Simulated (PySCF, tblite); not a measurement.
C₃H₉F₃OSi₂.
SMILES: `CCO[Si@@H]([SiH3])C(F)(F)F`

Jobs on this species (18 atoms, 90 electrons) with PySCF (density fitting) and tblite. Hardware of each: an Arm Neoverse N1 with one thread (shared host). Other jobs ran on the host; a repeat could differ by tens of per cent or more.

```csv
level and settings,work,basis functions,SCF cycles,wall time
PBE0/pcSseg-1,"shieldings, charges and field gradients, density and orbital grids written",212,?,?
GFN2-xTB,Hessian by finite differences,–,–,–
GFN2-xTB,L-BFGS relaxation,–,–,–
```

Fill in the missing figures.

- PBE0/pcSseg-1; shieldings, charges and field gradients, density and orbital grids written: 93 s, 14 SCF cycles

C3H11GeNSi.
SMILES: `C=C[Si@H](C)[GeH2][NH2]`

Jobs on this species (17 atoms, 82 electrons) with PySCF (density fitting) and tblite. Hardware of each: Arm Neoverse N1, one thread, on a shared host. The host was shared with other jobs, so the times are rough.

```csv
level and settings,work,basis functions,SCF cycles,wall time
GFN2-xTB,L-BFGS relaxation,–,–,–
GFN2-xTB,Hessian by finite differences,–,–,–
B3LYP/def2-SVPD,"8 singlets by full TDDFT, 3 Tamm–Dancoff triplets, polarisability",230,12,91 s
PBE0/pcSseg-1,"shieldings, charges and field gradients",188,12,56 s
```

Fill in the missing figures.

Species: C₈H₉ClSi.
SMILES: `C#C/C=C(/C#C)C[SiH2]CCl`

Jobs on this species (19 atoms, 88 electrons) with PySCF (density fitting) and tblite. Hardware of each: Arm Neoverse V2, one thread, on a shared host. Other jobs ran on the host; a repeat could differ by tens of per cent or more.

| level and settings | work | basis functions | SCF cycles | wall time |
| --- | --- | --- | --- | --- |
| GFN2-xTB | Hessian by finite differences | – | – | – |
| PBE0/pcSseg-1 | shieldings, charges and field gradients, density and orbital grids written | 229 | ? | ? |
| GFN2-xTB | L-BFGS relaxation | – | – | – |

Fill in the missing figures.

- PBE0/pcSseg-1; shieldings, charges and field gradients, density and orbital grids written: 69 s, 15 SCF cycles

Compound: C7H13NSi.
SMILES: `C=C(C1CC1)[SiH2]/N=C\C`

Jobs on this species (22 atoms, 76 electrons) with PySCF (density fitting) and tblite. Hardware of each: one thread of an Intel Xeon at 2.50 GHz, on a shared host. Other jobs ran on the host; a repeat could differ by tens of per cent or more.

```csv
level and settings,work,basis functions,SCF cycles,wall time
GFN2-xTB,L-BFGS relaxation,–,–,–
PBE0/pcSseg-1,"shieldings, ring-centre shieldings, charges and field gradients, density and orbital grids written",225,13,2.4 min
GFN2-xTB,Hessian by finite differences,–,–,–
```

**Question.** Fill in the missing figures.

**Answer.** 
